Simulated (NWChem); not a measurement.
```json
[
 {"": "A", "SMILES": "C=CC(=C)F", "formula": "C4H5F", "geometry optimised at": "PBE0/def2-SVP"},
 {"": "B", "SMILES": "[OH][Ga]([F])[Br]", "formula": "GaHOBrF", "geometry optimised at": "PBE0/def2-SVP"},
 {"": "C", "SMILES": "[ZnH][I]", "formula": "ZnHI", "geometry optimised at": "PBE0/def2-SVP"},
 {"": "D", "SMILES": "OB1N=CC=N1", "formula": "C2H3BN2O", "geometry optimised at": "PBE0/def2-SVP"}
]
```

**Question.** Rank by static isotropic polarisability, lowest first, as NWChem gives it at PBE/def2-SVPD; def2 core potentials past Kr. Flexible species stand in one conformer each, which need not be the lowest.

**Answer.** D (51.9 bohr³), B (54.0 bohr³), A (56.3 bohr³), C (65.3 bohr³)
